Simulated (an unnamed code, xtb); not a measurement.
## C3H5B2NO: 3 structures ranked

3 gas-phase structures of C3H5B2NO, from a drawn sample of its isomers (lower ones may exist). Each was relaxed with GFN2-xTB:

A. `Bc1ncoc1B`, a singlet
B. `Bc1coc(B)n1`, a singlet
C. `Bc1cnc(B)o1`, a singlet

Problem. Make a reasoned guess at their ranking by r2SCAN-D4/def2-SVP single-point energy.

Solution. Calculated order at r2SCAN-D4/def2-SVP: C (0.0), A (1.6), B (2.9) kcal/mol.

Energies above the lowest of each column, in kcal/mol; the last columns are at B3LYP/def2-SVP geometries:

```json
{"structure": "C", "GFN2-xTB": "0.0", "HF/STO-3G": "0.0", "r2SCAN-D4/def2-SVP": "0.0", "B3LYP/def2-SVP": "0.0", "CCSD(T)/def2-SVP + ΔMP2/def2-TZVPP": "0.0"}
{"structure": "A", "GFN2-xTB": "2.0", "HF/STO-3G": "1.9", "r2SCAN-D4/def2-SVP": "1.6", "B3LYP/def2-SVP": "1.6", "CCSD(T)/def2-SVP + ΔMP2/def2-TZVPP": "0.2"}
{"structure": "B", "GFN2-xTB": "3.5", "HF/STO-3G": "0.6", "r2SCAN-D4/def2-SVP": "2.9", "B3LYP/def2-SVP": "2.5", "CCSD(T)/def2-SVP + ΔMP2/def2-TZVPP": "2.1"}
```

Every level run on C puts it lowest or level with the lowest. Flexible structures stand in one conformer each, not always the lowest. ΔMP2 is the change of the MP2 energy from the smaller to the larger basis.

Programs: unnamed code, xtb 6.7.1.

Wall time of the runs with 12 atoms in the input: unnamed code (15 runs), 0.96 to 68 s each. They ran on 2 threads of Intel Xeon at 2.5 GHz (Skylake/Cascade Lake). The hosts were shared with other jobs. The unnamed code was a development build.
